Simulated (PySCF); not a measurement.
PySCF 2.14 output of an unrestricted PBE0 calculation on a single atom or ion in cc-pVDZ-X2C (9s8p6d4f1g, 100 functions), with scalar relativity by spin-free X2C-1e:

```
SCF conv_tol = 1e-09
number electrons alpha = 53  beta = 50
    C. Adamo and V. Barone.,  J. Chem. Phys. 110, 6158 (1999)
    M. Ernzerhof and G. E. Scuseria.,  J. Chem. Phys. 110, 5029 (1999)
cycle= 1 E= -37533.2819261357  delta_E= -0.0148  |g|= 0.144  |ddm|= 0.343
cycle= 2 E= -37533.2785281867  delta_E= 0.0034  |g|= 0.225  |ddm|= 0.14
cycle= 3 E= -37533.2841089821  delta_E= -0.00558  |g|= 0.00542  |ddm|= 0.0615
cycle= 4 E= -37533.2841130247  delta_E= -4.04e-06  |g|= 0.000309  |ddm|= 0.00593
cycle= 5 E= -37533.2841131376  delta_E= -1.13e-07  |g|= 9.78e-05  |ddm|= 0.00173
cycle= 6 E= -37533.2841131465  delta_E= -8.88e-09  |g|= 2.73e-05  |ddm|= 0.000359
cycle= 7 E= -37533.284113147  delta_E= -5.53e-10  |g|= 1.39e-06  |ddm|= 0.000119
converged SCF energy = -37533.284113147  <S^2> = 3.7512952  2S+1 = 4.0006475
```

The run itself started from symmetry-adapted Hartree-Fock orbitals and held the occupation by maximum overlap, on a logarithmic radial grid, so the iterations belong to that start.

Which element, charge and spin multiplicity is this?

Lr (lawrencium, neutral), multiplicity 4; the state was [Rn] 5f14 6d1 7s1 7p1, one real determinant (an excited configuration).

⟨L²⟩ = 8.01 against 12 for a pure F term, so this real determinant mixes terms. Spin-orbit coupling, absent here, splits the open shell strongly.
